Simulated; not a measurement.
Computed with an electronic-structure code on PBE0-D4/def2-TZVP structures; ΔE is electronic, products minus reactants. CCSD(T)/CBS is the MP2 limit (def2-TZVPP, def2-QZVPP) plus CCSD(T) − MP2 in def2-TZVPP, frozen cores. For Ga outer-core shells are correlated without core-valence functions, which leaves a few kJ/mol of doubt a bond. Scalar relativity is left out up to krypton. One conformer a species, not always the lowest.

Consider the formal exchange of groups at a P–Si bond: `CC[SiH2]P` + `[GaH3]` → `[PH2][GaH2]` + `CC[SiH3]`.

```json
{"species": "`CC[SiH2]P`", "CCSD(T)/CBS(def2) energy (Eh)": "-711.54406"}
{"species": "`[GaH3]`", "CCSD(T)/CBS(def2) energy (Eh)": "-1925.70545"}
{"species": "`[PH2][GaH2]`", "CCSD(T)/CBS(def2) energy (Eh)": "-2267.26620"}
{"species": "`CC[SiH3]`", "CCSD(T)/CBS(def2) energy (Eh)": "-369.99568"}
```

Task: Work out ΔE.

Result: ΔE = (-2267.26620) + (-369.99568) − (-711.54406) − (-1925.70545) = -0.01237 Eh = -32.5 kJ/mol.

Largest T1 diagnostic among the species: 0.014.

The D4 term adds +5.8 kJ/mol with B3LYP and +3.5 kJ/mol with PBE0; it sums over pairs of atoms, weighted by their polarisabilities, and B3LYP, whose exchange is more repulsive, gets the larger term. In def2-TZVPP, CCSD(T) changes the Hartree–Fock value by +3.5 kJ/mol (the triples alone add +0.6 kJ/mol) and MP2 changes it by +3.6 kJ/mol. Leaving LDA and LC-ωPBE aside and taking each functional with its dispersion term where it has one, the values, not all of them listed here, spread over 11.9 kJ/mol, from B2PLYP to B97M-V. LDA lies +3.2 kJ/mol from PBE without D4.

B3LYP here is the variant with VWN-RPA as its local correlation; programs differ in this.

Wall times of runs on species here (4 to 13 atoms): PBE0-D4/def2-TZVPP single point (4 runs), 0.75 to 3.3 s each; LC-wPBE/def2-TZVPP single point (2 runs), 2.7 to 2.9 s each; PBE0-D4/def2-TZVP relaxation (4 runs), 2.3 to 29 s each; MP2/def2-QZVPP single point (3 runs), 15 to 33 s each; CCSD(T)/def2-TZVPP single point (4 runs), 2.8 s to 2.4 min each; PBE0-D4/def2-TZVP vibrational analysis (4 runs), 14 s to 2.8 min each. They ran on 2 to 4 threads of Arm Neoverse N1 (where recorded). Some hosts were shared, and the program was a development build.
